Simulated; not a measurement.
Ionisation ladder of californium, from Cf88+ to Cf97+. Each ion is in the ground configuration listed by NIST, and IE = E(next ion) - E(this ion), with E = 0 for the bare nucleus. All-electron calculation, Dirac Kohn-Sham, PBE, spin-unpolarised, spherical densities, point nucleus; open shells are shared between the two j in proportion to 2j + 1. Program: a radial shooting solver on a logarithmic mesh with Libxc functionals.

\begin{tabular}{lrrrrrrrrr}
species & configuration & E (hartree) & IE, Delta-SCF (eV) & -e(HOMO) (eV) & HOMO & <r> HOMO (bohr) & IE, NIST (eV) & kind & error (eV) \\ \hline
Cf88+ & [Ne] & -21145.4913 & 30932 & 28868 & 2p3/2 & 0.0511 & 29000 & theory & +1931.7 \\
Cf89+ & [He] 2s2 2p5 & -20008.7709 & 31431 & 29346 & 2p3/2 & 0.0508 & 29500 & theory & +1930.5 \\
Cf90+ & [He] 2s2 2p4 & -18853.7210 & 31931 & 29826 & 2p3/2 & 0.0505 & 30000 & theory & +1931.1 \\
Cf91+ & [He] 2s2 2p3 & -17680.2749 & 32433 & 30308 & 2p3/2 & 0.0503 & 30500 & theory & +1932.9 \\
Cf92+ & [He] 2s2 2p2 & -16488.3861 & 32935 & 30790 & 2p3/2 & 0.0500 & 36500 & theory & -3564.8 \\
Cf93+ & [He] 2s2 2p1 & -15278.0394 & 33437 & 31272 & 2p3/2 & 0.0498 & 37100 & theory & -3663.4 \\
Cf94+ & [He] 2s2 & -14049.2670 & 38163 & 37934 & 2s1/2 & 0.0493 & 37900 & theory & +262.9 \\
Cf95+ & [He] 2s1 & -12646.8076 & 38610 & 38389 & 2s1/2 & 0.0491 & 38444 & theory & +166.8 \\
Cf96+ & [He] & -11227.9039 & 151872 & 150915 & 1s1/2 & 0.0123 & 150593 & theory & +1278.5 \\
Cf97+ & 1s1 & -5646.7280 & 153655 & 152813 & 1s1/2 & 0.0122 & 153124 & theory & +531.3 \\
\end{tabular}

Reference values: NIST Atomic Spectra Database (exp. = measured, semi-emp. = semi-empirical, theory = theoretical value adopted there). Errors are taken from the NIST values before rounding. The ionisation energy per charge of the ion left behind rises most, in proportion, at Cf96+ ([He]), from 402.19 to 1565.7 eV. Spin polarisation and multiplet splitting are left out, so open shells lie too high by an amount that depends on their filling. Sharing an open shell by 2j + 1 raises it above the true ground level by a part of the spin-orbit splitting, which enters the differences from NIST. Nuclear size, the Breit interaction and QED, all absent here, shift the 1s and 2s values of heavy ions.

Beside tabulated values, note that spin-unpolarised runs miss the spin-polarisation part of the exchange energy of open shells.

Cost: 10 timed runs behind this took 0.01 to 0.04 s of wall time each (median 0.04 s), on one thread (processor not recorded).
